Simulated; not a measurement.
Sg3+, configuration [Rn] 5f14 6d3.

All-electron calculation, scalar-relativistic Kohn-Sham, LDA (Slater exchange, Perdew-Wang correlation), spin-unpolarised, spherical densities, finite nucleus; Fermi nuclear charge, rms radius 5.97 fm (estimated from 0.836 A^(1/3) + 0.57 fm). Program: a radial shooting solver on a logarithmic mesh with Libxc functionals.

Energy parts (hartree):
total: -40433.3737
kinetic: 51201.0016
electron-nucleus: -105605.5808
Hartree: 14565.6762
exchange-correlation: -594.4707

Orbitals (lengths in bohr, moments of r in powers of bohr; <r^-3> diverges for s and p1/2; r(max) is where P^2 peaks):
1s: occ. 2; eigenvalue (hartree) -6086.072; r(max) 0.006082; <r^2> 0.0001704; <r^4> 8.816e-08
2s: occ. 2; eigenvalue (hartree) -1207.223; r(max) 0.03816; <r^2> 0.002495; <r^4> 0.00001115
2p: occ. 6; eigenvalue (hartree) -941.7249; r(max) 0.03433; <r^2> 0.002456; <r^4> 0.00001217; <r^-3> 89150
3s: occ. 2; eigenvalue (hartree) -318.9904; r(max) 0.1095; <r^2> 0.01611; <r^4> 0.0003935
3p: occ. 6; eigenvalue (hartree) -247.5026; r(max) 0.1162; <r^2> 0.01855; <r^4> 0.0005385; <r^-3> 22900
3d: occ. 10; eigenvalue (hartree) -198.7475; r(max) 0.09576; <r^2> 0.01570; <r^4> 0.0004272; <r^-3> 2178
4s: occ. 2; eigenvalue (hartree) -88.70980; r(max) 0.2425; <r^2> 0.07237; <r^4> 0.007461
4p: occ. 6; eigenvalue (hartree) -65.51004; r(max) 0.2668; <r^2> 0.08885; <r^4> 0.01141; <r^-3> 6476
4d: occ. 10; eigenvalue (hartree) -46.94380; r(max) 0.2693; <r^2> 0.09579; <r^4> 0.01390; <r^-3> 576.0
4f: occ. 14; eigenvalue (hartree) -28.90203; r(max) 0.2281; <r^2> 0.08823; <r^4> 0.01324; <r^-3> 134.5
5s: occ. 2; eigenvalue (hartree) -22.31257; r(max) 0.4872; <r^2> 0.2858; <r^4> 0.1136
5p: occ. 6; eigenvalue (hartree) -14.70089; r(max) 0.5514; <r^2> 0.3765; <r^4> 0.2006; <r^-3> 1771
5d: occ. 10; eigenvalue (hartree) -8.13369; r(max) 0.6104; <r^2> 0.4965; <r^4> 0.3661; <r^-3> 135.2
5f: occ. 14; eigenvalue (hartree) -2.12893; r(max) 0.7036; <r^2> 0.8766; <r^4> 1.413; <r^-3> 19.85
6s: occ. 2; eigenvalue (hartree) -4.37108; r(max) 0.9970; <r^2> 1.298; <r^4> 2.393
6p: occ. 6; eigenvalue (hartree) -2.51208; r(max) 1.215; <r^2> 2.064; <r^4> 6.261; <r^-3> 299.9
6d: occ. 3; eigenvalue (hartree) -1.08363; r(max) 1.659; <r^2> 4.439; <r^4> 31.25; <r^-3> 12.28

The highest occupied level is 6d at -29.487 eV. The electron density at the nucleus is 2.33e+07 e/bohr^3 (large components only). Summed over all electrons, <r^2> = 51.56 bohr^2, which gives a Langevin (diamagnetic) susceptibility term of -40.8 x 10^-6 cm^3/mol.

Run time: the calculation behind this took 0.14 s (wall time) on one thread (processor not recorded).
